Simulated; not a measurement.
Input (wB97X-V/def2-TZVPD):

Input:
```yaml
crystal:
  periodic: [false, false, false]
  atoms:
    - {symbol: Zn, position_ang: [-0.87174467, -0.03615657, 0.06869628]}
    - {symbol: Br, position_ang: [0.19900499, 1.69683935, -1.36015227]}
    - {symbol: Br, position_ang: [0.54820473, -1.66584801, 1.30126975]}
basis:
  gaussian:
    orbitals: def2-TZVPD
hamiltonian:
  xc: {name: wB97X-V}
total_charge: -1
magnetization: {spin_polarized: true, initial_magnetization: 1}
output: {forces: true}
```

End of the output:

```
WARN dft: RAYON_NUM_THREADS=1 ignored (pool sized by the plan → 1); use --threads N
Functional definition: wB97X-V
integrals: 0.17 GiB planned
1135 factors; integrals over basis functions are off by at most 7.6e-4 eV
integrals: 0.25 GiB planned
233 factors; integrals over basis functions are off by at most 1.3e-4 eV
mean field: 2.10 GiB planned
mean field evaluation 1: about -188498.3168 eV, gradient 2.1e1 eV
mean field evaluation 2: about -188498.2899 eV, gradient 3.0e1 eV
mean field evaluation 4: about -188499.4742 eV, gradient 9.1e-1 eV
mean field evaluation 8: about -188499.5570 eV, gradient 8.6e-2 eV
mean field evaluation 16: about -188499.5572 eV, gradient 2.7e-4 eV
mean field -188499.55723965 eV, -6927.2309589684 hartree, gradient 7.8e-5 eV, S^2 0.753188; 0 other end points of the search recorded, 0 dependent functions left out
the calculation of the forces begins
reference -188499.55723839 eV, -6927.2309589218 hartree; 51, 50 occupied and 114, 115 virtual orbitals, 1135 factors
Total energy: -188499.55723839 eV, -6927.2309589218 hartree
Atom 0 at    -0.871745    -0.036157     0.068696 Å, force     0.248317     0.010299    -0.019568 eV/Å
Atom 1 at     0.199005     1.696839    -1.360152 Å, force    -0.102593    -0.212821     0.174147 eV/Å
Atom 2 at     0.548205    -1.665848     1.301270 Å, force    -0.145724     0.202522    -0.154579 eV/Å
Dipole moment:    -0.133118    -0.005521     0.010490 e Å
```
